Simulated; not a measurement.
Program: an electronic-structure code. Geometries: PBE0-D4/def2-TZVP. ΔE: electronic, gas phase. CCSD(T)/CBS adds triple-zeta CCSD(T) − MP2 to the extrapolated MP2 energy (def2 sets, frozen cores). This one scheme is used for every species. DFT in def2-TZVPP. Elements past krypton have def2 core potentials. For Sn outer-core shells are correlated without core-valence functions, which leaves a few kJ/mol of doubt a bond. Each species was taken in one conformer, which may not be the lowest.

`O=C=[N][Sn]([Cl])([Cl])[Cl]` + `CC(C)(C)N` → `CC(C)(C)[NH][Sn]([Cl])([Cl])[Cl]` + `N=C=O`  (ligand exchange at the Sn–N bond)

```csv
level,ΔE (kJ/mol),difference from CCSD(T)/CBS
B2PLYP,26.4,9.9
PBE-QIDH,24.6,8.1
PBE,21.3,4.8
r2SCANh,22.4,5.9
HF/def2-SVP,43.1,26.6
CCSD/def2-SVP,20.7,4.2
MP2/def2-TZVPP,16.3,-0.2
SCS-MP2/def2-TZVPP,22.6,6.1
CCSD(T)/def2-TZVPP,19.3,2.8
MP2/CBS(def2),13.4,-3.1
CCSD(T)/CBS,16.5,0
```

Largest T1 diagnostic among the species: 0.018.

The D4 term adds −15.4 kJ/mol with B3LYP and −9.4 kJ/mol with PBE0; it sums over pairs of atoms, weighted by their polarisabilities, and B3LYP, whose exchange is more repulsive, gets the larger term. From r2SCAN to r2SCAN0 (25 % exact exchange), in def2-TZVPP and without D4, ΔE moves by +5.4 kJ/mol.

CCSD(T)/CBS has its own doubt, a few kJ/mol and more with outer-core shells, so smaller differences from it don't rank the levels.

B3LYP here is the variant with VWN-RPA as its local correlation; programs differ in this.

Wall times of runs on species here (4 to 19 atoms): PBE0-D4/def2-TZVPP single point (4 runs), 1.1 to 6.5 s each on 2 to 6 threads, plus one NVIDIA H100 GPU for one of the runs; PBE0-D4/def2-TZVP vibrational analysis (3 runs), 16 s to 5.1 min each on 2 to 4 threads. The processor was Intel Xeon Platinum 8488C (where recorded). Some hosts and some GPUs were shared with other jobs. The program was a development build.
